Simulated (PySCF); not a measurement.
Lowest triplet excitation (TDA) (eV) of eight boron compounds: TDA-PBE beside TDA-B3LYP, computed with PySCF for isolated molecules in the bases named; differences from unrounded values. The eight are the first of their class met in an unordered collection, after screening for sound electronic states; none was chosen by its value. Each molecule has one DFT geometry for both levels.

```json
[
 {"molecule": "C2H6BFN2, SMILES C=C(F)B(N)N", "basis": "def2-SVPD", "TDA-B3LYP": "3.94"},
 {"molecule": "C₂H₄BF₂N, SMILES C=C(F)B(N)F", "basis": "def2-SVPD", "TDA-B3LYP": "3.88"},
 {"molecule": "C3H5BO2, SMILES B(C=C)(C=O)O", "basis": "def2-SVPD", "TDA-B3LYP": "2.26"},
 {"molecule": "C3H6BFO2, SMILES OB(O)[C@@H]1C[C@@H]1F", "basis": "def2-SVPD", "TDA-B3LYP": "6.83"},
 {"molecule": "C3H7BO2, SMILES C(B1CCO1)O", "basis": "def2-SVPD", "TDA-B3LYP": "5.79"},
 {"molecule": "C2H6BNO, SMILES NB1OCC1", "basis": "def2-SVPD", "TDA-B3LYP": "6.24"},
 {"molecule": "CH2BF3O, SMILES OBC(F)(F)F", "basis": "def2-SVPD", "TDA-B3LYP": "5.88"},
 {"molecule": "C3H5BN2O, SMILES CB(O)/C=N\\C#N", "basis": "def2-SVPD", "TDA-B3LYP": "2.56"}
]
```

### Question
Estimate the TDA-PBE values and say how TDA-PBE differs from TDA-B3LYP over the set. (Estimate from the structure and the level; the computed values follow.)

### Answer

| molecule | TDA-PBE | difference |
|---|---|---|
| C2H6BFN2, SMILES C=C(F)B(N)N | 3.92 | -0.02 |
| C₂H₄BF₂N, SMILES C=C(F)B(N)F | 3.85 | -0.04 |
| C3H5BO2, SMILES B(C=C)(C=O)O | 1.94 | -0.32 |
| C3H6BFO2, SMILES OB(O)[C@@H]1C[C@@H]1F | 6.11 | -0.72 |
| C3H7BO2, SMILES C(B1CCO1)O | 4.99 | -0.80 |
| C2H6BNO, SMILES NB1OCC1 | 5.76 | -0.49 |
| CH2BF3O, SMILES OBC(F)(F)F | 5.35 | -0.53 |
| C3H5BN2O, SMILES CB(O)/C=N\C#N | 2.27 | -0.29 |
TDA-PBE lies below TDA-B3LYP in 8 and above it in 0 of the eight; the mean signed difference is -0.40 and the largest -0.80 eV.
